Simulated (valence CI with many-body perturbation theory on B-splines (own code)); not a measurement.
## Rg CVI: calculated level list

Calculated by configuration interaction combined with many-body perturbation theory (CI+MBPT): four valence electrons over a frozen Dirac-Fock core [He], a basis of 11 s, 11 p, 10 d, 8 f, 5 g, 2 h functions for each j, with the one-electron correlation potential Σ1 (screened to all orders), the two-electron term Σ2, the three-electron term Σ3, Breit, model QED; selected single and double excitations, second order for the rest, scaled by the run's own slope (own B-spline code, finite nucleus).

No measured spectrum was set against this ion. As an estimate, large intervals hold to a few tenths of a per cent, small ones and those within an open d or f shell to about a per cent. Among the levels kept, up to 1600 cm⁻¹ of a level comes from second order outside the variational space, and about a tenth of that is noise between levels of different J, which matters for small intervals. The start configuration was taken from a lighter ion of the sequence.

Levels 1 to 45 of 91, with energies above the lowest level, (2s^2 2p1/2^2) J=0. "Leading %" is the weight of the configuration and term that name the level; weights of strongly mixed levels are sums over their largest components and can fall short. In the jj column 3d3/2^4 stands for four electrons in 3d with j = 3/2. Lifetimes count E1, E2, E3, M1 and M2 decay at the calculated energies, and are blank where another channel may lead or the interval is too uncertain; long ones can be off by a factor of two.

| No. | Configuration | Term | J | E (eV) | Leading % | Lifetime | Second component | Leading jj |
| --- | --- | --- | --- | --- | --- | --- | --- | --- |
| 1 | 2s²2p² | ³P | 0 | 0 | 67 |  | 33 % 2s²2p² ¹S | 2s^2 2p1/2^2 (100 %) |
| 2 | 2s²2p² | ³P | 1 | 10665 | 100 | 162 fs |  | 2s^2 2p1/2 2p3/2 (100 %) |
| 3 | 2s²2p² | ¹D | 2 | 10674 | 66 | 4.65 ps | 34 % 2s²2p² ³P | 2s^2 2p1/2 2p3/2 (100 %) |
| 4 | 2s2p³ | ³P° | 2 | 11213 | 50 | 8.52 ps | 23 % 2s2p³ ⁵S° | 2s 2p1/2^2 2p3/2 (100 %) |
| 5 | 2s2p³ | ¹P° | 1 | 11377 | 33 | 895 as | 28 % 2s2p³ ³D° | 2s 2p1/2^2 2p3/2 (100 %) |
| 6 | 2s²2p² | ³P | 2 | 21465 | 66 | 47.4 fs | 33 % 2s²2p² ¹D | 2s^2 2p3/2^2 (99 %) |
| 7 | 2s²2p² | ¹S | 0 | 21585 | 66 | 46.0 fs | 33 % 2s²2p² ³P | 2s^2 2p3/2^2 (99 %) |
| 8 | 2s2p³ | ⁵S° | 2 | 21862 | 51 | 3.53 fs | 45 % 2s2p³ ³D° | 2s 2p1/2 2p3/2^2 (100 %) |
| 9 | 2s2p³ | ³D° | 3 | 21898 | 100 | 3.74 fs |  | 2s 2p1/2 2p3/2^2 (100 %) |
| 10 | 2s2p³ | ³P° | 0 | 22055 | 100 | 1.17 fs |  | 2s 2p1/2 2p3/2^2 (100 %) |
| 11 | 2s2p³ | ¹D° | 2 | 22088 | 74 | 596 as | 22 % 2s2p³ ³D° | 2s 2p1/2 2p3/2^2 (100 %) |
| 12 | 2s2p³ | ³S° | 1 | 22091 | 52 | 605 as | 42 % 2s2p³ ³D° | 2s 2p1/2 2p3/2^2 (100 %) |
| 13 | 2s2p³ | ³P° | 1 | 22095 | 62 | 1.07 fs | 31 % 2s2p³ ¹P° | 2s 2p1/2 2p3/2^2 (100 %) |
| 14 | 2p⁴ | ³P | 2 | 22670 | 66 | 608 as | 33 % 2p⁴ ¹D | 2p1/2^2 2p3/2^2 (99 %) |
| 15 | 2p⁴ | ¹S | 0 | 22791 | 66 | 588 as | 33 % 2p⁴ ³P | 2p1/2^2 2p3/2^2 (99 %) |
| 16 | 2s²2p3s | ³P° | 0 | 29698 | 100 | 470 as |  | 2s^2 2p1/2 3s (100 %) |
| 17 | 2s²2p3s | ³P° | 1 | 29700 | 67 | 412 as | 33 % 2s²2p3s ¹P° | 2s^2 2p1/2 3s (100 %) |
| 18 | 2s²2p3p | ³D | 1 | 29841 | 74 | 29.1 fs | 22 % 2s²2p3p ¹P | 2s^2 2p1/2 3p1/2 (100 %) |
| 19 | 2s²2p3p | ³P | 0 | 29961 | 66 | 13.0 fs | 32 % 2s²2p3p ¹S | 2s^2 2p1/2 3p1/2 (98 %) |
| 20 | 2s2p²3s | ⁵P | 1 | 30218 | 38 | 468 as | 33 % 2s2p²3s ³S | 2s 2p1/2^2 3s (100 %) |
| 21 | 2s2p²3s | ³P | 0 | 30307 | 66 | 494 as | 32 % 2s2p²3s ¹S | 2s 2p1/2^2 3s (98 %) |
| 22 | 2s2p²3p | ³P° | 1 | 30383 | 33 | 267 as | 19 % 2s2p²3p ⁵D° | 2s 2p1/2^2 3p1/2 (100 %) |
| 23 | 2s2p²3p | ³P° | 0 | 30392 | 55 | 23.8 fs | 38 % 2s2p²3p ⁵D° | 2s 2p1/2^2 3p1/2 (100 %) |
| 24 | 2s2p³ | ³P° | 2 | 32790 | 50 | 1.18 fs | 21 % 2s2p³ ⁵S° | 2s 2p3/2^3 (100 %) |
| 25 | 2s2p³ | ¹P° | 1 | 32953 | 34 | 498 as | 27 % 2s2p³ ³D° | 2s 2p3/2^3 (100 %) |
| 26 | 2s²2p3p | ³D | 2 | 33041 | 50 | 5.81 fs | 33 % 2s²2p3p ¹D | 2s^2 2p1/2 3p3/2 (100 %) |
| 27 | 2s²2p3p | ³P | 1 | 33045 | 50 | 6.24 fs | 30 % 2s²2p3p ³S | 2s^2 2p1/2 3p3/2 (100 %) |
| 28 | 2s²2p3d | ³F° | 2 | 33149 | 75 | 673 as | 20 % 2s²2p3d ¹D° | 2s^2 2p1/2 3d3/2 (100 %) |
| 29 | 2s²2p3d | ³D° | 1 | 33175 | 50 | 73.4 as | 33 % 2s²2p3d ¹P° | 2s^2 2p1/2 3d3/2 (100 %) |
| 30 | 2p⁴ | ³P | 1 | 33424 | 100 | 396 as |  | 2p1/2 2p3/2^3 (100 %) |
| 31 | 2p⁴ | ¹D | 2 | 33433 | 67 | 400 as | 33 % 2p⁴ ³P | 2p1/2 2p3/2^3 (100 %) |
| 32 | 2s2p²3p | ³P° | 2 | 33563 | 38 | 5.33 fs | 17 % 2s2p²3p ⁵P° | 2s 2p1/2^2 3p3/2 (100 %) |
| 33 | 2s2p²3p | ³D° | 1 | 33580 | 28 | 655 as | 22 % 2s2p²3p ¹P° | 2s 2p1/2^2 3p3/2 (100 %) |
| 34 | 2s2p²3d | ³D | 1 | 33674 | 49 | 701 as | 32 % 2s2p²3d ⁵F | 2s 2p1/2^2 3d3/2 (100 %) |
| 35 | 2s2p²3d | ³D | 2 | 33675 | 30 | 610 as | 16 % 2s2p²3d ³F | 2s 2p1/2^2 3d3/2 (100 %) |
| 36 | 2s²2p3d | ³F° | 3 | 33810 | 45 | 122 as | 33 % 2s²2p3d ¹F° | 2s^2 2p1/2 3d5/2 (100 %) |
| 37 | 2s²2p3d | ³P° | 2 | 33810 | 48 | 122 as | 35 % 2s²2p3d ³D° | 2s^2 2p1/2 3d5/2 (100 %) |
| 38 | 2s2p²3d | ³D | 3 | 34318 | 40 | 123 as | 15 % 2s2p²3d ⁵D | 2s 2p1/2^2 3d5/2 (100 %) |
| 39 | 2s2p²3d | ³D | 2 | 34342 | 27 | 120 as | 23 % 2s2p²3d ³F | 2s 2p1/2^2 3d5/2 (100 %) |
| 40 | 2s²2p4s | ³P° | 0 | 39641 | 100 | 698 as |  | 2s^2 2p1/2 4s (100 %) |
| 41 | 2s²2p4s | ³P° | 1 | 39644 | 67 | 640 as | 33 % 2s²2p4s ¹P° | 2s^2 2p1/2 4s (100 %) |
| 42 | 2s²2p4p | ³D | 1 | 39699 | 74 | 1.13 fs | 22 % 2s²2p4p ¹P | 2s^2 2p1/2 4p1/2 (100 %) |
| 43 | 2s²2p4p | ³P | 0 | 39733 | 67 | 1.15 fs | 33 % 2s²2p4p ¹S | 2s^2 2p1/2 4p1/2 (100 %) |
| 44 | 2s2p²4s | ⁵P | 1 | 40157 | 38 | 703 as | 33 % 2s2p²4s ³S | 2s 2p1/2^2 4s (100 %) |
| 45 | 2s2p²4s | ³P | 0 | 40182 | 67 | 728 as | 33 % 2s2p²4s ¹S | 2s 2p1/2^2 4s (100 %) |

The ionisation energy to 2s²2p ²P°1/2 of the next ion comes out as 51129 eV. All 91 levels together are meant to be complete up to 43411 eV.

The calculation behind this needed 1.9 min on one thread of Arm Neoverse V1. The host was shared with other jobs, which can slow a run.
